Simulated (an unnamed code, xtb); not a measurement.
One start relaxed at several levels (xtb for GFN2-xTB, else the unnamed code in def2-TZVP; the unnamed code runs restricted): [Sc(CH3)2]+, start shape: linear.

```xyz
9

Sc     0.0000     0.0000     0.0000
C      0.7972     1.6899     1.7788
H      0.9639     1.1724     2.7235
H      1.7275     2.1529     1.4497
H      0.0376     2.4595     1.9158
C     -0.7972    -1.6899    -1.7788
H     -0.9639    -1.1724    -2.7235
H     -0.0376    -2.4595    -1.9158
H     -1.7275    -2.1529    -1.4497
```
Charge +1, spin multiplicity 1.

Bonds are judged by distance (1.2 times the sum of covalent radii, 1.32 for bridging hydrogen, 1.5 where pieces are held stiffly; atoms across a flat four-ring of two O, N, S or halogen bridges, and doubly bridged s-block atoms, are not joined).

```json
[
 {"level": "GFN2-xTB", "first stationary point": "very flat minimum (lowest mode 0i cm⁻¹; its symmetry is not resolved)", "lowering from it (kcal/mol)": "0.0", "final structure": "same bonds, linear", "point group": "D3d", "C–Sc bonds (Å)": "2.347", "C–H bonds (Å)": "1.110", "lowest mode (cm⁻¹)": "0", "rough cost (core-s, shared machine)": "-"},
 {"level": "PBE0-D3(BJ)", "first stationary point": "minimum", "lowering from it (kcal/mol)": "0.0", "final structure": "same bonds, bent, 105°", "point group": "C2", "C–Sc bonds (Å)": "2.081", "C–H bonds (Å)": "1.096 to 1.098", "lowest mode (cm⁻¹)": "28", "rough cost (core-s, shared machine)": "500"}
]
```
